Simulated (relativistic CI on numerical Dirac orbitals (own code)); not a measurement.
**Forbidden lines of Ts47+**

Calculated at this level of theory: Dirac-Coulomb-Breit CI, KLI orbitals optimised for each configuration, model QED (radiative potential, 1s self-energy scaled to tabulated hydrogen-like ionisation energies up to Z = 110 and extrapolated), unscaled Slater integrals (own radial code, finite nucleus).

CI space (outside the closed core [Kr] 4d10 4f14): 5s²5p⁶5d², 5s²5p⁶5d5f, 5s²5p⁵5d³, 5s²5p⁶5d5g, 5s²5p⁶5d6s, 5s²5p⁵5d²5f, 5s5p⁶5d³, 5s²5p⁶5f6s, 5s²5p⁵5d²5g, 5s²5p⁶5d6p, 5s²5p⁶5f5g, 5s5p⁶5d²5f, 5s²5p⁶5f², 5s²5p⁵5f³, 5s²5p⁶6s², 5s²5p⁵5f6s². Double excitations out of closed p, d and f shells are left out; levels of such configurations are missing from the list, as are those of other unlisted configurations, and high levels can miss mixing partners. These lack a partner that the ground configuration has and come out too high: 5s²5p⁵5d²5g, 5s5p⁶5d²5f.

| λ vac (Å) | Lower | Upper | Type | A (s⁻¹) | E lower (10³ cm⁻¹) | E upper (10³ cm⁻¹) |
| --- | --- | --- | --- | --- | --- | --- |
| 31.315 | 5s²5p⁶5d² ³F3 [3] | 5s²5p⁶5d6s ¹D2 [105] | E2 | 1.69e+08 | 424.0 | 3617.4 |
| 31.465 | 5s²5p⁶5d² ³F3 [3] | 5s²5p⁶5d6s ³D3 [104] | E2 | 1.91e+08 | 424.0 | 3602.2 |
| 31.511 | 5s²5p⁶5d² ³F2 [1] | 5s²5p⁶5d6s ³D2 [103] | E2 | 4.21e+08 | 0.0 | 3173.5 |
| 31.597 | 5s²5p⁶5d² ³F2 [1] | 5s²5p⁶5d6s ³D1 [102] | E2 | 3.39e+08 | 0.0 | 3164.8 |
| 31.601 | 5s²5p⁶5d² ³P2 [4] | 5s²5p⁶5d6s ¹D2 [105] | E2 | 7.05e+07 | 452.9 | 3617.4 |
| 31.729 | 5s²5p⁶5d² ¹G4 [6] | 5s²5p⁶5d6s ¹D2 [105] | E2 | 3.53e+08 | 465.7 | 3617.4 |
| 31.753 | 5s²5p⁶5d² ³P2 [4] | 5s²5p⁶5d6s ³D3 [104] | E2 | 1.66e+08 | 452.9 | 3602.2 |
| 31.863 | 5s²5p⁶5d² ³P1 [5] | 5s²5p⁶5d6s ³D3 [104] | E2 | 1.15e+08 | 463.7 | 3602.2 |
| 31.883 | 5s²5p⁶5d² ¹G4 [6] | 5s²5p⁶5d6s ³D3 [104] | E2 | 1.59e+08 | 465.7 | 3602.2 |
| 32.195 | 5s²5p⁶5d² ³P0 [2] | 5s²5p⁶5d6s ³D2 [103] | E2 | 1.11e+08 | 67.4 | 3173.5 |
| 36.371 | 5s²5p⁶5d² ³F3 [3] | 5s²5p⁶5d6s ³D2 [103] | E2 | 1.67e+08 | 424.0 | 3173.5 |
| 36.420 | 5s²5p⁶5d² ³F4 [7] | 5s²5p⁶5d6s ¹D2 [105] | E2 | 2.53e+08 | 871.6 | 3617.4 |
| 36.486 | 5s²5p⁶5d² ³F3 [3] | 5s²5p⁶5d6s ³D1 [102] | E2 | 1.76e+08 | 424.0 | 3164.8 |
| 36.623 | 5s²5p⁶5d² ³F4 [7] | 5s²5p⁶5d6s ³D3 [104] | E2 | 3.02e+08 | 871.6 | 3602.2 |
| 36.740 | 5s²5p⁶5d² ¹D2 [8] | 5s²5p⁶5d6s ¹D2 [105] | E2 | 2.79e+08 | 895.6 | 3617.4 |
| 36.757 | 5s²5p⁶5d² ³P2 [4] | 5s²5p⁶5d6s ³D2 [103] | E2 | 5.74e+07 | 452.9 | 3173.5 |
| 36.874 | 5s²5p⁶5d² ³P2 [4] | 5s²5p⁶5d6s ³D1 [102] | E2 | 1.96e+08 | 452.9 | 3164.8 |
| 36.931 | 5s²5p⁶5d² ¹G4 [6] | 5s²5p⁶5d6s ³D2 [103] | E2 | 3.10e+08 | 465.7 | 3173.5 |
| 36.947 | 5s²5p⁶5d² ¹D2 [8] | 5s²5p⁶5d6s ³D3 [104] | E2 | 5.11e+07 | 895.6 | 3602.2 |
| 37.022 | 5s²5p⁶5d² ³P1 [5] | 5s²5p⁶5d6s ³D1 [102] | E2 | 1.56e+08 | 463.7 | 3164.8 |
| 37.724 | 5s²5p⁶5d² ¹S0 [9] | 5s²5p⁶5d6s ¹D2 [105] | E2 | 6.13e+07 | 966.5 | 3617.4 |
| 41.844 | 5s²5p⁶5d² ¹G4 [6] | 5s²5p⁶5d5f ³H°6 [84] | M2 | 3.39e+04 | 465.7 | 2855.5 |
| 50.406 | 5s²5p⁶5d² ³F4 [7] | 5s²5p⁶5d5f ³H°6 [84] | M2 | 4.81e+04 | 871.6 | 2855.5 |
| 51.430 | 5s²5p⁶5d² ¹G4 [6] | 5s²5p⁵5d³ ³H°6 [53] | M2 | 4.27e+04 | 465.7 | 2410.1 |
| 198.88 | 5s²5p⁶5d² ³P1 [5] | 5s²5p⁶5d² ¹S0 [9] | M1 | 2.32e+06 | 463.7 | 966.5 |
| 208.52 | 5s²5p⁵5d³ ³G°5 [20] | 5s²5p⁵5d³ ³H°6 [53] | M1 | 1.77e+05 | 1930.5 | 2410.1 |
| 211.52 | 5s²5p⁵5d³ ³G°5 [50] | 5s²5p⁶5d5f ³H°6 [84] | M1 | 1.89e+05 | 2382.8 | 2855.5 |
| 212.08 | 5s²5p⁶5d² ³F3 [3] | 5s²5p⁶5d² ¹D2 [8] | M1 | 2.40e+05 | 424.0 | 895.6 |
| 220.82 | 5s²5p⁶5d² ³F2 [1] | 5s²5p⁶5d² ³P2 [4] | M1 | 6.24e+05 | 0.0 | 452.9 |
| 223.41 | 5s²5p⁶5d² ³F3 [3] | 5s²5p⁶5d² ³F4 [7] | M1 | 1.35e+06 | 424.0 | 871.6 |
| 225.03 | 5s²5p⁵5d³ ⁵G°5 [39] | 5s²5p⁵5d³ ³H°6 [78] | M1 | 1.01e+06 | 2328.4 | 2772.8 |
| 225.88 | 5s²5p⁶5d² ³P2 [4] | 5s²5p⁶5d² ¹D2 [8] | M1 | 1.09e+06 | 452.9 | 895.6 |
| 230.15 | 5s²5p⁵5d³ ³H°6 [23] | 5s²5p⁵5d³ ³I°7 [47] | M1 | 4.87e+05 | 1934.8 | 2369.3 |
| 231.55 | 5s²5p⁶5d² ³P1 [5] | 5s²5p⁶5d² ¹D2 [8] | M1 | 4.91e+05 | 463.7 | 895.6 |
| 234.31 | 5s²5p⁵5d³ ⁵G°6 [40] | 5s²5p⁵5d³ ³H°6 [78] | M1 | 9.38e+05 | 2346.0 | 2772.8 |
| 235.82 | 5s²5p⁶5d² ³F2 [1] | 5s²5p⁶5d² ³F3 [3] | M1 | 1.36e+06 | 0.0 | 424.0 |
| 239.11 | 5s²5p⁵5d³ ¹H°5 [28] | 5s²5p⁵5d³ ³H°6 [53] | M1 | 2.91e+05 | 1991.9 | 2410.1 |
| 240.70 | 5s²5p⁵5d³ ³G°5 [20] | 5s²5p⁵5d³ ⁵G°6 [40] | M1 | 2.56e+05 | 1930.5 | 2346.0 |
| 243.20 | 5s²5p⁵5d³ ³H°6 [23] | 5s²5p⁵5d³ ⁵G°6 [40] | M1 | 8.21e+05 | 1934.8 | 2346.0 |
| 246.34 | 5s²5p⁶5d² ¹G4 [6] | 5s²5p⁶5d² ³F4 [7] | M1 | 4.10e+05 | 465.7 | 871.6 |
| 247.77 | 5s²5p⁵5d³ ³G°5 [46] | 5s²5p⁵5d³ ³H°6 [78] | M1 | 2.77e+05 | 2369.2 | 2772.8 |
| 252.33 | 5s²5p⁶5d² ³P0 [2] | 5s²5p⁶5d² ³P1 [5] | M1 | 7.22e+05 | 67.4 | 463.7 |
| 252.44 | 5s²5p⁵5d³ ³G°5 [60] | 5s²5p⁶5d5f ³H°6 [84] | M1 | 2.32e+05 | 2459.4 | 2855.5 |
| 282.41 | 5s²5p⁵5d³ ¹H°5 [28] | 5s²5p⁵5d³ ⁵G°6 [40] | M1 | 2.05e+05 | 1991.9 | 2346.0 |
| 318.55 | 5s²5p⁶5d5f ³H°5 [71] | 5s²5p⁶5d5f ³H°6 [84] | M1 | 3.76e+05 | 2541.6 | 2855.5 |

Terms are leading LS components. Brackets give the number of a level in order of energy, since labels repeat. The list gives strong lines, with weight on those to low levels, among the lowest 200 of 1665 levels, so that lines to higher ones, which can be the strongest, are missing. Levels whose partners in the same complex of configurations lie outside the list can be far off, and so can their lines. Rates are taken at the computed energies, electric ones in the length gauge.

At this charge energies of transitions that change n are usually good to better than 1 %, and those within a shell (Δn = 0) to a few per cent.

LS names give the leading component of a level, which can be under half, so a name can repeat, a term be missing and a line seem to break the LS rules.

Time and hardware: the run behind this took 1.8 s on one thread of Arm Neoverse V2. The host was shared with other jobs, which can slow a run.
